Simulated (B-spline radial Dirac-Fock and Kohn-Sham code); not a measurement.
**Fm⁴⁸⁺: scattering cross sections and density moments**

System: fermium as Fm⁴⁸⁺, configuration 1s2 2s2 2p6 3s2 3p6 3d10 4s2 4p6 4d10 4f6.

Level of theory: Dirac-Fock orbitals of the configuration average with a finite nucleus; a radial B-spline solver.

- Sum of ⟨r⟩: 9.508 bohr
- Sum of ⟨r²⟩: 2.570 bohr²
- Sum of ⟨1/r⟩: 840.32 per bohr
- Langevin diamagnetic susceptibility: -2.04 × 10⁻⁶ cm³/mol
- Lamb shielding (α²/3)Σ⟨1/r⟩: 14920 ppm

Coherent scattering is the Thomson cross section weighted by f₀², without anomalous dispersion; incoherent scattering is Klein-Nishina weighted by S. The Lamb formula is the non-relativistic shielding expression. Electron correlation is left out. A dash stands where the photon energy is too low for the impulse approximation behind that column.

```
hν (keV)  coherent (b)  incoherent (b)  incoherent per electron (b)
       2          1782               –                            –
  8.0478          1556               –                            –
      10          1447               –                            –
      20         905.1           6.601                        0.127
      30         579.3           9.942                        0.191
      50         303.7           14.23                        0.274
     100         106.0           17.80                        0.342
    1000         1.722           10.71                        0.206
```

Incoherent scattering overtakes coherent scattering between 100 and 1000 keV.

Values without a named source are computed, but for edge energies of neutral atoms, which are taken from tables.
